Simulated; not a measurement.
`B[SiH](F)[SiH2]N` + `NCN` → `NCN[SiH2]N` + `B[SiH2]F`  (cleavage of the Si–Si bond)

Gas-phase electronic energies from the program, PBE0-D4/def2-TZVP geometries. CCSD(T)/CBS adds triple-zeta CCSD(T) − MP2 to the extrapolated MP2 energy (def2 sets, frozen cores). DFT in def2-TZVPP. B3LYP here is the variant with VWN-RPA as its local correlation; programs differ in this. One conformer a species, not always the lowest.

```
             level  ΔE (kcal/mol)  difference from CCSD(T)/CBS
            PBE-D4          -11.4                          6.0
         r2SCAN-D4          -15.0                          2.4
           PBE0-D4          -13.5                          3.9
          B3LYP-D4          -16.2                          1.2
           ωB97X-V          -16.7                          0.7
           ωB97M-V          -18.0                         -0.6
            B2PLYP          -17.8                         -0.4
               PBE          -11.5                          5.9
            r2SCAN          -15.0                          2.4
              PBE0          -13.6                          3.8
             B3LYP          -16.3                          1.1
     HF/def2-TZVPP          -21.1                         -3.7
    MP2/def2-TZVPP          -19.7                         -2.3
SCS-MP2/def2-TZVPP          -20.0                         -2.6
   CCSD/def2-TZVPP          -18.1                         -0.7
CCSD(T)/def2-TZVPP          -17.6                         -0.2
     HF/def2-QZVPP          -21.3                         -3.9
    MP2/def2-QZVPP          -19.7                         -2.3
SCS-MP2/def2-QZVPP          -20.0                         -2.6
      HF/CBS(def2)          -21.4                         -4.0
     MP2/CBS(def2)          -19.5                         -2.1
    CCSD/CBS(def2)          -17.9                         -0.5
       CCSD(T)/CBS          -17.4                            0
```

Largest T1 diagnostic among the species: 0.013.

From PBE to PBE0 (25 % exact exchange), in def2-TZVPP and without D4, ΔE moves by −2.1 kcal/mol. In def2-TZVPP, CCSD(T) changes the Hartree–Fock value by +3.5 kcal/mol (the triples alone add +0.5 kcal/mol) and MP2 changes it by +1.4 kcal/mol.

CCSD(T)/CBS has its own doubt, a few kJ/mol and more with outer-core shells, so smaller differences from it don't rank the levels.

Wall-clock times of runs on species here (7 to 14 atoms): PBE-D4/def2-TZVPP single point (4 runs), 1.1 to 3 s each on 2 to 4 threads; B3LYP-D4/def2-TZVPP single point (4 runs), 1.6 to 6 s each on 2 to 4 threads; B97M-V/def2-TZVPP single point (2 runs), 3.2 to 7.5 s each on 2 threads; wB97M-V/def2-TZVPP single point (4 runs), 3.9 to 15 s each on 2 to 4 threads; PBE0-D4/def2-TZVP relaxation (4 runs), 6.5 to 52 s each on 2 to 4 threads; CCSD(T)/def2-TZVPP single point (4 runs), 11 s to 4.5 min each on 2 to 4 threads. They ran on various Arm Neoverse and Intel Xeon processors. The hosts were shared, and the program was a development build.
